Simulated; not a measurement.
Results of a calculation; reference values are marked as such.
All-electron atom: the boron ion B+ in [He] 2s2. Level of theory: scalar-relativistic Kohn-Sham, LB94 model potential, spin-polarised, spherical densities, finite nucleus; Fermi nuclear charge, rms radius 2.406 fm (a radial shooting solver on a logarithmic mesh with Libxc functionals).

Normalised radial functions P(r) = r R(r), r in bohr:

r            2p
0.01006  0.0005
0.01239  0.0008
0.01513  0.0011
0.01863  0.0017
0.02293  0.0026
0.02801  0.0038
0.03449  0.0056
0.04246  0.0083
0.05186  0.0122
0.06386  0.0179
0.07862  0.0262
0.0968   0.0380
0.1182   0.0540
0.1456   0.0768
0.1792   0.1080
0.2189   0.1476
0.2695   0.2006
0.3318   0.2667
0.4053   0.3419
0.499    0.4290
0.6144   0.5179
0.7504   0.5955
0.9239   0.6594
1.138    0.6996
1.389    0.7068
1.711    0.6713
2.106    0.5879
2.572    0.4696
3.167    0.3272
3.9      0.1937
4.763    0.0967
5.864    0.0369

2p (empty): eigenvalue -18.588 eV, 0 radial nodes, <r> = 1.76 bohr, 90 % of the charge inside 2.94 bohr.

Timing: the run behind this needed 0.71 s of wall time on one thread (processor not recorded).
